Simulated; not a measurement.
Molecule: C$_{3}$H$_{8}$BS, net charge 0, doublet state. SMILES: CSB([CH2])C
Structure (B3LYP-D3(BJ)/def2-TZVP minimum search):
```
B
C 1 1.5183
H 2 1.0852 1 123.52
H 2 1.0855 3 114.24 1 180.00
C 1 1.5742 2 124.02 3 180.00
H 5 1.0913 1 112.24 2 0.00
H 5 1.0946 6 107.61 1 123.16
H 5 1.0946 6 107.61 7 113.68
S 1 1.8057 2 113.74 3 0.00
C 9 1.8192 1 105.41 2 -180.00
H 10 1.0878 9 107.49 1 180.00
H 10 1.0882 11 109.26 9 120.11
H 10 1.0882 11 109.26 12 119.79
```
Charge 0, spin multiplicity 2.

Property: atomisation energy, in kcal/mol. Conventions: six Cartesian d functions in 6-31G* and its kin unless marked 5d; UHF or UKS for open shells; atomisation electronic, to ground-state atoms; dispersion terms only where a functional's name holds one; valence correlation only; non-relativistic; spin-orbit terms left out; LANL2DZ with its own core potentials from Na on; 6-311+G** with 5d, 6d on Na to Ar. Basis-set limits of correlation are two-point, X^-3; Hartree-Fock from the larger set. Ab initio and DFT rows: single points at B3LYP-D3(BJ) geometries.

Coupled cluster is a level with limits of its own, used here on species with T1 under 0.025 (0.045 for open shells) and stable references: CCSD(T)/CBS(cc-pV(T+d)Z,cc-pV(Q+d)Z).

Value to compare with, CCSD(T)/CBS(cc-pV(T+d)Z,cc-pV(Q+d)Z): 1174.8 kcal/mol.

| level | program | atomisation energy (kcal/mol) | difference |
|---|---|---|---|
| PBE/STO-3G | unnamed code | 1483.5 | 308.7 |
| PBE/3-21G | unnamed code | 1188.8 | 14.0 |
| PBE/LANL2DZ | unnamed code | 1169.4 | -5.4 |
| PBE/6-31G* | unnamed code | 1200.9 | 26.1 |
| PBE/def2-SVP | unnamed code | 1204.4 | 29.6 |
| PBE/6-311+G** | unnamed code | 1191.5 | 16.7 |
| PBE/def2-TZVPD | unnamed code | 1197.5 | 22.7 |

Among the 6 habitual levels, PBE/STO-3G lies farthest from CCSD(T)/CBS(cc-pV(T+d)Z,cc-pV(Q+d)Z) (308.7 kcal/mol) and PBE/LANL2DZ nearest (-5.4); 5 of 6 lie above it, and their mean absolute difference is 66.8 kcal/mol, the median 21.4. One case shows no general order.

The sets are all those run for this method; left out are runs that failed, that the program found above a lower state of the same kind, or whose <S^2> lies over 0.5 above the pure value.
